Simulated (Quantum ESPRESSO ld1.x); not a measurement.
All-electron atom: Pa XCI in 1s1.

All-electron calculation, scalar-relativistic Kohn-Sham, LDA (Slater exchange, VWN5 correlation), spin-polarised, spherical densities, point nucleus; open shells are filled with parallel spins first. Program: ld1.x of Quantum ESPRESSO 7.5.

Energy parts (eV):
part                     energy
total                 -128812.5
kinetic                172262.7
electron-nucleus      -301197.8
Hartree                   951.4
exchange-correlation     -828.8

Orbitals (lengths in bohr, moments of r in powers of bohr; <r^-3> diverges for s and p1/2; r(max) is where P^2 peaks):
orbital	occ.	eigenvalue (eV)	r(max)	<r^4>	<r^-3>
1s up	1	-128137	0.0082	1.973e-07	-
1s down	0	-127055	0.0082	2.010e-07	-

The highest occupied level is 1s up at -128137 eV. Summed over all electrons, <r^2> = 0.0002639 bohr^2, which gives a Langevin (diamagnetic) susceptibility term of -0.000209 x 10^-6 cm^3/mol. The density falls to 0.001 e/bohr^3 at r = 0.10 bohr.

Timing: the run behind this took 0.54 s (wall time) on one thread (processor not recorded).
